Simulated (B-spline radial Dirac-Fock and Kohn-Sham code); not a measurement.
Z = 117 (tennessine), transition energy 529 keV. Method: a Dirac-Hartree-Slater potential of the neutral atom with a Latter tail (no hole, which puts coefficients of high multipoles low close above an edge), finite nucleus with surface currents. Computed with an atomic code on a B-spline grid. Subshells that would emit electrons below 1 keV are left out.

Q: A pure transition shows α(K) = 3.79, L1/L2 = 2.53 and L1/L3 = 2.14. What is its multipolarity?
A. E3
B. M3
C. M4
D. M1
E. E4
F. M2
G. E1
H. E2

A: C. For comparison, α(K), L1/L2, L1/L3 are E1 0.0193, 2.05, 8.90; E2 0.0752, 0.438, 4.14; E3 0.156, 0.308, 4.65; E4 0.264, 0.254, 4.25; M1 1.60, 3.70, 818; M2 2.39, 3.83, 28.6; M3 2.97, 3.06, 5.29.
